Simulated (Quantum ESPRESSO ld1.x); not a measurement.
Neutral astatine, configuration [Xe] 4f14 5d8 6s2 6p5 7p2 (not the ground configuration). Method: Dirac Kohn-Sham, PBE, spin-unpolarised, spherical densities, point nucleus; open shells fill j = l - 1/2 first; computed with ld1.x of Quantum ESPRESSO 7.5.

Spin-orbit splittings of the eigenvalues, e(l+1/2) - e(l-1/2), with zeta = 2 splitting/(2l+1) and mean radii in bohr:

2p: occ. 6; splitting (eV) 2601; zeta (eV) 1734; <r> j=l-1/2 0.05196; <r> j=l+1/2 0.06126
3p: occ. 6; splitting (eV) 586.4; zeta (eV) 390.9; <r> j=l-1/2 0.1559; <r> j=l+1/2 0.1728
3d: occ. 10; splitting (eV) 123.3; zeta (eV) 49.30; <r> j=l-1/2 0.1498; <r> j=l+1/2 0.1548
4p: occ. 6; splitting (eV) 146.5; zeta (eV) 97.65; <r> j=l-1/2 0.3632; <r> j=l+1/2 0.3982
4d: occ. 10; splitting (eV) 27.31; zeta (eV) 10.92; <r> j=l-1/2 0.3999; <r> j=l+1/2 0.4109
4f: occ. 14; splitting (eV) 6.506; zeta (eV) 1.859; <r> j=l-1/2 0.4144; <r> j=l+1/2 0.4202
5p: occ. 6; splitting (eV) 30.50; zeta (eV) 20.34; <r> j=l-1/2 0.8282; <r> j=l+1/2 0.9099
5d: occ. 8; splitting (eV) 4.220; zeta (eV) 1.688; <r> j=l-1/2 1.068; <r> j=l+1/2 1.100
6p: occ. 5; splitting (eV) 4.413; zeta (eV) 2.942; <r> j=l-1/2 2.073; <r> j=l+1/2 2.314
6d: occ. 0; splitting (eV) 0.2372; zeta (eV) 0.09489; <r> j=l-1/2 4.055; <r> j=l+1/2 4.259
7p: occ. 2; splitting (eV) 0.3733; zeta (eV) 0.2488; <r> j=l-1/2 6.212; <r> j=l+1/2 6.796

Timing: the run behind this took 2.1 s of wall time on one thread (processor not recorded).
